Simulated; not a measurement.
Charge is removed step by step from the 3s down level of At, starting from [Ne] 3s(up 1, down 1) 3p6 3d10 4s2 4p6 4d10 4f14 5s2 5p6 5d10 6s2 6p5. Calculated with a radial shooting solver on a logarithmic mesh with Libxc functionals: scalar-relativistic Kohn-Sham, r2SCAN, spin-polarised, spherical densities, finite nucleus; open shells are filled with parallel spins first (spin-orbit coupling, left out, can overturn this in heavy ions); meta-GGA in the generalised Kohn-Sham scheme; Fermi nuclear charge, rms radius 5.5391 fm.

removed (e),E - E(0) (eV),eigenvalue (eV),E minus straight line (eV)
0,0.000,-4265.9,0.000
0.125,532.87,-4274.5,-3.771
0.25,1066.8,-4283.0,-6.468
0.375,1601.8,-4291.6,-8.090
0.5,2137.9,-4300.2,-8.634
0.625,2675.1,-4308.8,-8.098
0.75,3213.3,-4317.5,-6.482
0.875,3752.7,-4326.1,-3.783
1,4293.1,-4334.8,0.000

Removing the whole electron costs 4293.1 eV by Delta-SCF, against 4265.9 eV from minus the eigenvalue at the starting occupation. Slater's transition state (half an electron removed) gives 4300.2 eV. Integrating minus the eigenvalue over the occupation (Janak's theorem) gives 4300.3 eV. In this scalar-relativistic scheme the density is built from large components alone, so the theorem holds only approximately. The mean slope of the eigenvalue, de/dn, is 68.9 eV per electron.

Cost: 9 timed runs behind this took 0.31 to 0.33 s of wall time each (median 0.31 s), on one thread (processor not recorded).
